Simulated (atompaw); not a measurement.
# neptunium: one change to a PAW (atompaw) potential, before and after

- Element: Np (Z = 93)
- Generator: atompaw 4.2.0.5
- Type: PAW
- Functional: PBEsol
- Relativity: scalar-relativistic
- Frozen core: [Xe] 4f14 5d10
- Valence charge: 15
- Reference configuration: 5f3 6s2 6p6 6d2 7s2 7p0
- Partial waves: 6s (bound); 7s (bound); 6p (bound); 7p (bound, empty); 6d (bound); 6d channel at 1.35 Ry; 5f (bound); 5f channel at -0.25 Ry
- Local potential: troulliermartins scheme with l = 4 at 0.5 Ry, radius 2.70 bohr
- Core correction: smooth core density matched at 2.50 bohr
- Augmentation charge: sinc compensation charge, radius 2.60 bohr; PAW radius 2.80 bohr; waves and projectors: bloechl

Change: all radii scaled by about 1.20 (s 2.94, p 3.36, d 3.36, f 1.98 bohr); local potential troulliermartins scheme with l = 4 at 0.5 Ry, radius 3.24 bohr; augmentation sinc compensation charge, radius 3.12 bohr; PAW radius 3.36 bohr; waves and projectors: bloechl; core correction smooth core density matched at 3.00 bohr.

Cutoffs: the cutoffs (Ry, on a coarse ladder) from which the occupation-weighted sum of valence levels, in a spherical-Bessel basis at the reference potential, stays within 10 and 1 mRy of its value at 400 Ry; they do not see the model core or the augmentation charge, which bear on the density cutoff.

Q: What does the change do?

A: The potential gets softer (35 Ry and 40 Ry → 25 Ry and 30 Ry); neither file shows a bound ghost. A larger radius leaves more room for a smooth pseudo-wave, so fewer plane waves are needed.

```tsv
quantity	base	changed
cutoff, loose	35 Ry	25 Ry
cutoff, tight	40 Ry	30 Ry
loose cutoff by channel (10 mRy a level)	s 12 Ry, p 15 Ry, d 15 Ry, f 30 Ry	s 8 Ry, p 12 Ry, d 10 Ry, f 18 Ry
bound ghosts	none	none
lowest overlap eigenvalue by channel	s 0.39, p 0.58, d 0.69, f 1.00	s 0.51, p 0.73, d 0.84, f 1.00
```

 The cutoffs see the waves, projectors and local potential, not the compensation charge or the core.

Timing: two timed runs behind this needed 10 s of wall time each, on one thread (processor not recorded).
